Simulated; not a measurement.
Consider the redistribution: `OB(Cl)O[SiH3]` + `C[SiH2]B(F)S` → `FB(S)[SiH2][SiH3]` + `COB(O)Cl`.

Calculated with an electronic-structure code (gas phase, PBE0-D4/def2-TZVP geometries, no zero-point term in ΔE). CCSD(T)/CBS is the MP2 limit (def2-TZVPP, def2-QZVPP) plus CCSD(T) − MP2 in def2-TZVPP, frozen cores. This one scheme is used for every species. DFT in def2-TZVPP. B3LYP here is the variant with VWN-RPA as its local correlation; programs differ in this. One conformer a species, not always the lowest.

```csv
level,ΔE (kcal/mol)
ωB97X-V,39.8
B2PLYP,41.7
B3LYP,39.9
CCSD/def2-TZVPP,41.7
```

(1) What does CCSD(T)/CBS give? (An estimate is asked.)

Largest T1 diagnostic among the species: 0.015.

Results:

(1) The calculation gave: +42.0 kcal/mol. The listed levels differ from it by -2.2, -0.3, -2.1, -0.3 kcal/mol.

From PBE to PBE0 (25 % exact exchange), in def2-TZVPP and without D4, ΔE moves by +2.3 kcal/mol.

CCSD(T)/CBS has its own doubt, a few kJ/mol and more with outer-core shells, so smaller differences from it don't rank the levels.

Wall times of runs on species here (9 to 11 atoms): PBE0-D4/def2-TZVPP single point (4 runs), 1.9 to 4.3 s each on 2 to 4 threads; PBE0-D4/def2-TZVP vibrational analysis (3 runs), 87 s to 3 min each on 4 threads. They ran on various AMD EPYC, Arm Neoverse and Intel Xeon processors. The hosts were shared, and the program was a development build.
